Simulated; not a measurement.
Calculated with an electronic-structure code (gas phase, PBE0-D4/def2-TZVP geometries, no zero-point term in ΔE). CCSD(T)/CBS adds triple-zeta CCSD(T) − MP2 to the extrapolated MP2 energy (def2 sets, frozen cores). This one scheme is used for every species. DFT in def2-TZVPP. HSE06 is defined as in plane-wave codes. For Se outer-core shells are correlated without core-valence functions, which leaves a few kJ/mol of doubt a bond. Scalar relativity is left out up to krypton. One conformer a species, not always the lowest.

`NB(Cl)Cl` + `C[SeH]` → `C[Se]B(Cl)Cl` + NH₃  (ligand exchange at a B–N bond)

```json
{"level": "LDA (SPW92)", "ΔE (kJ/mol)": "53.8", "difference from CCSD(T)/CBS": "7.5"}
{"level": "PBE-D4", "ΔE (kJ/mol)": "44.0", "difference from CCSD(T)/CBS": "-2.3"}
{"level": "B97M-V", "ΔE (kJ/mol)": "52.2", "difference from CCSD(T)/CBS": "5.9"}
{"level": "r2SCANh-D4", "ΔE (kJ/mol)": "51.6", "difference from CCSD(T)/CBS": "5.3"}
{"level": "HSE06-D4", "ΔE (kJ/mol)": "49.8", "difference from CCSD(T)/CBS": "3.5"}
{"level": "BHLYP-D4", "ΔE (kJ/mol)": "60.5", "difference from CCSD(T)/CBS": "14.2"}
{"level": "B2PLYP", "ΔE (kJ/mol)": "56.6", "difference from CCSD(T)/CBS": "10.3"}
{"level": "PBE", "ΔE (kJ/mol)": "49.3", "difference from CCSD(T)/CBS": "3.0"}
{"level": "revPBE", "ΔE (kJ/mol)": "49.1", "difference from CCSD(T)/CBS": "2.8"}
{"level": "BLYP", "ΔE (kJ/mol)": "60.1", "difference from CCSD(T)/CBS": "13.8"}
{"level": "r2SCAN0", "ΔE (kJ/mol)": "55.7", "difference from CCSD(T)/CBS": "9.4"}
{"level": "RPA@PBE/def2-TZVPP", "ΔE (kJ/mol)": "48.7", "difference from CCSD(T)/CBS": "2.4"}
{"level": "HF/def2-SVP", "ΔE (kJ/mol)": "89.7", "difference from CCSD(T)/CBS": "43.4"}
{"level": "MP2/def2-SVP", "ΔE (kJ/mol)": "62.4", "difference from CCSD(T)/CBS": "16.1"}
{"level": "CCSD(T)/def2-SVP", "ΔE (kJ/mol)": "66.6", "difference from CCSD(T)/CBS": "20.3"}
{"level": "MP2/def2-QZVPP", "ΔE (kJ/mol)": "40.8", "difference from CCSD(T)/CBS": "-5.5"}
{"level": "CCSD(T)/CBS", "ΔE (kJ/mol)": "46.3", "difference from CCSD(T)/CBS": "0"}
```

Largest T1 diagnostic among the species: 0.011.

From PBE to PBE0 (25 % exact exchange), in def2-TZVPP and without D4, ΔE moves by +5.5 kJ/mol. At CCSD(T), def2-SVP lies +20.3 kJ/mol from the extrapolated value and def2-TZVPP +3.9 kJ/mol.

CCSD(T)/CBS has its own doubt, a few kJ/mol and more with outer-core shells, so smaller differences from it don't rank the levels.

Wall-clock times of runs on species here (4 to 8 atoms): CCSD(T)/def2-SVP single point (4 runs), 0.51 to 5.5 s each on 2 to 4 threads; PBE0-D4/def2-TZVPP single point (4 runs), 0.46 to 3.3 s each on 2 to 4 threads; r2SCANh-D4/def2-TZVPP single point (4 runs), 1.2 to 5 s each on 2 to 4 threads; CCSD(T)/def2-QZVPP single point, 10 s on 2 threads; PBE0-D4/def2-TZVP relaxation (4 runs), 2.4 to 39 s each on 2 to 4 threads; PBE0-D4/def2-TZVP vibrational analysis (4 runs), 7.5 s to 2.1 min each on 2 to 4 threads. They ran on AMD EPYC 7R13 or Arm Neoverse V2 (where recorded). Some hosts were shared, and the program was a development build.
